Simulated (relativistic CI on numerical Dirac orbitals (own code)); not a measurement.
## Level scheme of Lr XCVII

Method of calculation: Dirac-Coulomb-Breit CI, separate exchange-only KLI orbitals for each configuration, model QED, unscaled Slater integrals (own radial code, finite nucleus).

CI space (outside the closed core 1s2): 2s2 2p3, 2s 2p4, 2p5, 2s2 2p2 3s, 2s2 2p2 3p, 2s2 2p2 3d, 2p4 3s, 2p4 3p, 2p4 3d, 2s 2p3 3s, 2s 2p3 3p, 2s2 2p2 4s, 2s 2p3 3d, 2s2 2p2 4p, 2s2 2p2 4d, 2s2 2p2 4f, 2s2 2p 3s2, 2s2 2p 3s 3p, 2s2 2p 3s 3d, 2s2 2p2 5s, 2s2 2p 3p2, 2s2 2p2 5p, 2s2 2p2 5d, 2s2 2p2 5f, 2s2 2p2 5g, 2s2 2p 3p 3d, 2s 2p3 4s, 2s 2p2 3s2, 2s2 2p 3d2, 2s 2p3 4p, 2s 2p3 4d, 2s 2p3 4f, 2s 2p2 3s 3p, 2s 2p2 3s 3d, 2s 2p2 3p2, 2s 2p2 3p 3d. Levels of other configurations are missing.

The lowest level is 2s2 2p3 2P°_3/2, with 50 % of that term; Hund's rules for 2s2 2p3 give 4S° with J = 3/2, of which the calculation keeps J, while another term leads.

| No. | Configuration | Term | J | E (Ry) | % | Next component (%) | jj configuration (%) |
| --- | --- | --- | --- | --- | --- | --- | --- |
| 1 | 2s2 2p3 | 2P° | 3/2 | 0.00 | 50 | 28 2D° | 2p3/2 (100) |
| 2 | 2s2 2p3 | 4S° | 3/2 | 516.98 | 56 | 44 2D° | 2p1/2 2p3/2^2 (100) |
| 3 | 2s2 2p3 | 2D° | 5/2 | 518.21 | 100 |  | 2p1/2 2p3/2^2 (100) |
| 4 | 2s2 2p3 | 2P° | 1/2 | 525.37 | 100 |  | 2p1/2 2p3/2^2 (100) |
| 5 | 2s 2p4 | 4P | 5/2 | 561.31 | 68 | 32 2D | 2s 2p3/2^2 (100) |
| 6 | 2s 2p4 | 2S | 1/2 | 574.30 | 66 | 23 4P | 2s 2p3/2^2 (100) |
| 7 | 2s 2p4 | 2P | 3/2 | 574.47 | 54 | 34 2D | 2s 2p3/2^2 (100) |
| 8 | 2s2 2p3 | 2P° | 3/2 | 1045.24 | 50 | 28 2D° | 2p3/2^3 (99) |
| 9 | 2s 2p4 | 4P | 3/2 | 1082.85 | 87 | 9 2D | 2s 2p1/2 2p3/2^3 (100) |
| 10 | 2s 2p4 | 2D | 5/2 | 1085.86 | 68 | 32 4P | 2s 2p1/2 2p3/2^3 (100) |
| 11 | 2s 2p4 | 2D | 3/2 | 1095.31 | 58 | 41 2P | 2s 2p1/2 2p3/2^3 (100) |
| 12 | 2s 2p4 | 2P | 1/2 | 1095.33 | 66 | 34 4P | 2s 2p1/2 2p3/2^3 (100) |
| 13 | 2p5 | 2P° | 3/2 | 1144.34 | 99 |  | 2p3/2^3 (99) |
| 14 | 2s2 2p2 3s | 4P | 1/2 | 1216.20 | 45 | 33 2S | 2p1/2^2 3s (100) |
| 15 | 2s2 2p2 3p | 2P° | 1/2 | 1229.61 | 48 | 37 4D° | 2p1/2^2 3p1/2 (100) |
| 16 | 2s2 2p2 3p | 2P° | 3/2 | 1383.27 | 36 | 19 4D° | 2p1/2^2 3p3/2 (100) |
| 17 | 2s2 2p2 3d | 2D | 3/2 | 1392.64 | 44 | 31 4F | 2p1/2^2 3d3/2 (100) |
| 18 | 2s2 2p2 3d | 2D | 5/2 | 1426.50 | 38 | 17 4D | 2p1/2^2 3d5/2 (100) |
| 19 | 2s 2p4 | 4P | 1/2 | 1617.29 | 43 | 34 2S | 2s 2p3/2^4 (100) |
| 20 | 2p5 | 2P° | 1/2 | 1666.25 | 100 |  | 2p1/2 2p3/2^4 (100) |
| 21 | 2s2 2p2 3s | 4P | 3/2 | 1736.29 | 88 | 9 2P | 2p1/2 2p3/2 3s (100) |
| 22 | 2s2 2p2 3s | 2D | 5/2 | 1737.33 | 66 | 34 4P | 2p1/2 2p3/2 3s (100) |
| 23 | 2s2 2p2 3s | 2P | 1/2 | 1737.47 | 67 | 33 4P | 2p1/2 2p3/2 3s (100) |
| 24 | 2s2 2p2 3s | 2D | 3/2 | 1738.32 | 64 | 35 2P | 2p1/2 2p3/2 3s (100) |
| 25 | 2s2 2p2 3p | 4P° | 1/2 | 1749.20 | 50 | 28 4D° | 2p1/2 2p3/2 3p1/2 (100) |
| 26 | 2s2 2p2 3p | 4D° | 3/2 | 1749.49 | 53 | 24 2D° | 2p1/2 2p3/2 3p1/2 (100) |
| 27 | 2s2 2p2 3p | 2F° | 5/2 | 1750.06 | 51 | 30 2D° | 2p1/2 2p3/2 3p1/2 (100) |
| 28 | 2s2 2p2 3p | 2P° | 3/2 | 1756.96 | 43 | 24 2D° | 2p1/2 2p3/2 3p1/2 (99) |
| 29 | 2s 2p3 3s | 4P° | 5/2 | 1776.18 | 50 | 23 6S° | 2s 2p3/2 3s (100) |
| 30 | 2s 2p3 3s | 2P° | 3/2 | 1779.98 | 35 | 23 4S° | 2s 2p3/2 3s (99) |
| 31 | 2s 2p3 3s | 2P° | 1/2 | 1787.89 | 44 | 29 4D° | 2s 2p3/2 3s (100) |
| 32 | 2s 2p3 3s | 2P° | 3/2 | 1789.47 | 41 | 22 4S° | 2s 2p3/2 3s (100) |
| 33 | 2s 2p3 3p | 2D | 5/2 | 1790.44 | 27 | 21 4P | 2s 2p3/2 3p1/2 (100) |
| 34 | 2s 2p3 3p | 4P | 3/2 | 1790.79 | 30 | 19 6P | 2s 2p3/2 3p1/2 (100) |
| 35 | 2s 2p3 3p | 2P | 1/2 | 1800.77 | 32 | 25 4P | 2s 2p3/2 3p1/2 (86) |
| 36 | 2s 2p3 3p | 2D | 3/2 | 1801.24 | 36 | 20 4F | 2s 2p3/2 3p1/2 (100) |
| 37 | 2s2 2p2 4s | 4P | 1/2 | 1803.89 | 39 | 28 2S | 2p1/2^2 4s (86) |
| 38 | 2s2 2p2 4p | 2P° | 1/2 | 1808.92 | 48 | 37 4D° | 2p1/2^2 4p1/2 (100) |
| 39 | 2s2 2p2 4p | 2P° | 3/2 | 1872.08 | 37 | 19 4D° | 2p1/2^2 4p3/2 (100) |
| 40 | 2s2 2p2 4d | 2D | 3/2 | 1875.64 | 44 | 31 4F | 2p1/2^2 4d3/2 (100) |
| 41 | 2s2 2p2 4d | 2D | 5/2 | 1890.05 | 38 | 17 4D | 2p1/2^2 4d5/2 (100) |
| 42 | 2s2 2p2 4f | 2F° | 5/2 | 1891.60 | 43 | 29 4G° | 2p1/2^2 4f5/2 (100) |
| 43 | 2s2 2p2 4f | 2F° | 7/2 | 1898.04 | 38 | 17 2G° | 2p1/2^2 4f7/2 (100) |
| 44 | 2s2 2p2 3p | 4D° | 5/2 | 1902.16 | 50 | 36 4P° | 2p1/2 2p3/2 3p3/2 (100) |
| 45 | 2s2 2p2 3p | 2P° | 1/2 | 1902.50 | 38 | 29 4P° | 2p1/2 2p3/2 3p3/2 (100) |
| 46 | 2s2 2p2 3p | 2D° | 3/2 | 1902.77 | 52 | 31 2P° | 2p1/2 2p3/2 3p3/2 (100) |
| 47 | 2s2 2p2 3p | 2F° | 7/2 | 1902.91 | 66 | 34 4D° | 2p1/2 2p3/2 3p3/2 (100) |
| 48 | 2s2 2p2 3p | 4S° | 3/2 | 1906.02 | 36 | 29 2D° | 2p1/2 2p3/2 3p3/2 (100) |
| 49 | 2s2 2p2 3p | 2D° | 5/2 | 1906.47 | 68 | 14 2F° | 2p1/2 2p3/2 3p3/2 (100) |
| 50 | 2s2 2p2 3p | 2P° | 1/2 | 1909.59 | 88 | 8 4D° | 2p1/2 2p3/2 3p3/2 (100) |
| 51 | 2s2 2p2 3d | 4F | 5/2 | 1913.26 | 49 | 41 2F | 2p1/2 2p3/2 3d3/2 (100) |
| 52 | 2s2 2p2 3d | 4F | 3/2 | 1913.48 | 43 | 26 2P | 2p1/2 2p3/2 3d3/2 (100) |
| 53 | 2s2 2p2 3d | 2G | 7/2 | 1914.34 | 58 | 25 2F | 2p1/2 2p3/2 3d3/2 (100) |
| 54 | 2s2 2p2 3d | 4D | 1/2 | 1914.50 | 76 | 16 2P | 2p1/2 2p3/2 3d3/2 (100) |
| 55 | 2s2 2p2 3d | 2D | 5/2 | 1915.85 | 39 | 30 2F | 2p1/2 2p3/2 3d3/2 (100) |
| 56 | 2s2 2p2 3d | 2D | 3/2 | 1916.24 | 48 | 24 2P | 2p1/2 2p3/2 3d3/2 (100) |
| 57 | 2s2 2p2 3d | 2P | 1/2 | 1917.52 | 40 | 28 4P | 2p1/2 2p3/2 3d3/2 (100) |
| 58 | 2s 2p3 3p | 4D | 7/2 | 1941.82 | 47 | 22 6P | 2s 2p3/2 3p3/2 (92) |
| 59 | 2s 2p3 3p | 2P | 3/2 | 1943.46 | 32 | 28 4P | 2s 2p3/2 3p3/2 (97) |
| 60 | 2s 2p3 3p | 4P | 5/2 | 1945.49 | 37 | 28 2D | 2s 2p3/2 3p3/2 (94) |
| 61 | 2s2 2p2 3d | 4D | 7/2 | 1946.02 | 43 | 36 4F | 2p1/2 2p3/2 3d5/2 (92) |
| 62 | 2s 2p3 3p | 2P | 1/2 | 1946.41 | 42 | 25 4P | 2s 2p3/2 3p3/2 (100) |
| 63 | 2s2 2p2 3d | 2G | 9/2 | 1946.67 | 66 | 34 4F | 2p1/2 2p3/2 3d5/2 (100) |
| 64 | 2s2 2p2 3d | 2P | 3/2 | 1947.48 | 45 | 22 4P | 2p1/2 2p3/2 3d5/2 (97) |
| 65 | 2s2 2p2 3d | 2F | 5/2 | 1947.58 | 43 | 24 2D | 2p1/2 2p3/2 3d5/2 (100) |
| 66 | 2s2 2p2 3d | 2D | 5/2 | 1949.04 | 41 | 35 4P | 2p1/2 2p3/2 3d5/2 (92) |
| 67 | 2s2 2p2 3d | 2F | 7/2 | 1949.47 | 72 | 14 4F | 2p1/2 2p3/2 3d5/2 (100) |
| 68 | 2s2 2p2 3d | 2D | 3/2 | 1950.84 | 58 | 25 2P | 2p1/2 2p3/2 3d5/2 (99) |
| 69 | 2s2 2p2 3d | 2P | 1/2 | 1951.00 | 52 | 38 2S | 2p1/2 2p3/2 3d5/2 (96) |
| 70 | 2s 2p3 3d | 4D° | 5/2 | 1953.23 | 29 | 18 4F° | 2s 2p3/2 3d3/2 (100) |

Energies count from the lowest computed level; ° marks odd parity. Filled j subshells are mostly left out of the jj labels.

The mean weight of the leading LS term, summed over parents, in these 70 levels is 53 %, and that of the leading jj configuration (from the same eigenvectors) 99 %, so jj coupling describes them better and the LS labels are nominal.

At this charge energies of transitions that change n are usually good to better than 1 %, and those within a shell (Δn = 0) to a few per cent.

LS names give the leading component of a level, which can be under half, so a name can repeat, a term be missing and a line seem to break the LS rules.

The calculation behind this took 2.4 s (wall time) on one thread (processor not recorded).
